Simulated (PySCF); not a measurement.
biphenylene (C12H8), SMILES c12c(cccc1)-c1c-2cccc1. Atoms are numbered in the order given.

```xyz
20

C      0.0000    -0.6960     3.1272
C      0.0000     0.6960     3.1272
C      0.0000     1.4474     1.9193
C      0.0000     0.7145     0.7559
C      0.0000    -0.7145     0.7559
C      0.0000    -1.4474     1.9193
C      0.0000    -0.7145    -0.7559
C      0.0000    -1.4474    -1.9193
C      0.0000    -0.6960    -3.1272
C      0.0000     0.6960    -3.1272
C      0.0000     1.4474    -1.9193
C      0.0000     0.7145    -0.7559
H      0.0000    -1.2270     4.0823
H      0.0000     1.2270     4.0823
H      0.0000     2.5393     1.9394
H      0.0000    -2.5393     1.9394
H      0.0000    -2.5393    -1.9394
H      0.0000    -1.2270    -4.0823
H      0.0000     1.2270    -4.0823
H      0.0000     2.5393    -1.9394
```
Charge 0, spin multiplicity 1.

Coordinates come from a B3LYP-D3(BJ)/def2-SVP optimisation.

Computed with M06-2X/def2-SVP run with PySCF.

Atomic charges (e):

| atom | Löwdin | IAO | Mulliken | meta-Löwdin |
|---|---|---|---|---|
| C1 | -0.03 | -0.14 | -0.02 | -0.10 |
| C2 | -0.03 | -0.14 | -0.02 | -0.10 |
| C3 | -0.04 | -0.16 | -0.08 | -0.12 |
| C4 | 0.00 | 0.00 | 0.07 | 0.00 |
| C5 | 0.00 | 0.00 | 0.07 | 0.00 |
| C6 | -0.04 | -0.16 | -0.08 | -0.12 |
| C7 | 0.00 | 0.00 | 0.07 | 0.00 |
| C8 | -0.04 | -0.16 | -0.08 | -0.12 |
| C9 | -0.03 | -0.14 | -0.02 | -0.10 |
| C10 | -0.03 | -0.14 | -0.02 | -0.10 |
| C11 | -0.04 | -0.16 | -0.08 | -0.12 |
| C12 | 0.00 | 0.00 | 0.07 | 0.00 |
| H13 | 0.03 | 0.15 | 0.03 | 0.11 |
| H14 | 0.03 | 0.15 | 0.03 | 0.11 |
| H15 | 0.04 | 0.15 | 0.01 | 0.11 |
| H16 | 0.04 | 0.15 | 0.01 | 0.11 |
| H17 | 0.04 | 0.15 | 0.01 | 0.11 |
| H18 | 0.03 | 0.15 | 0.03 | 0.11 |
| H19 | 0.03 | 0.15 | 0.03 | 0.11 |
| H20 | 0.04 | 0.15 | 0.01 | 0.11 |

### Question
Give the Mayer and Wiberg (Löwdin basis) orders of the bonds. (The exact figures need the calculation; the answer reports its results.)

### Answer

```
bond     Mayer  Wiberg
-------  -----  ------
C1–C2     1.50    1.55
C2–C3     1.27    1.36
C3–C4     1.51    1.54
C4–C5     1.25    1.26
C1–C6     1.27    1.36
C5–C6     1.51    1.54
C5–C7     0.89    1.00
C7–C8     1.51    1.54
C8–C9     1.27    1.36
C9–C10    1.50    1.55
C10–C11   1.27    1.36
C4–C12    0.89    1.00
C7–C12    1.25    1.26
C11–C12   1.51    1.54
C1–H13    0.98    0.93
C2–H14    0.98    0.93
C3–H15    1.00    0.93
C6–H16    1.00    0.93
C8–H17    1.00    0.93
C9–H18    0.98    0.93
C10–H19   0.98    0.93
C11–H20   1.00    0.93
```
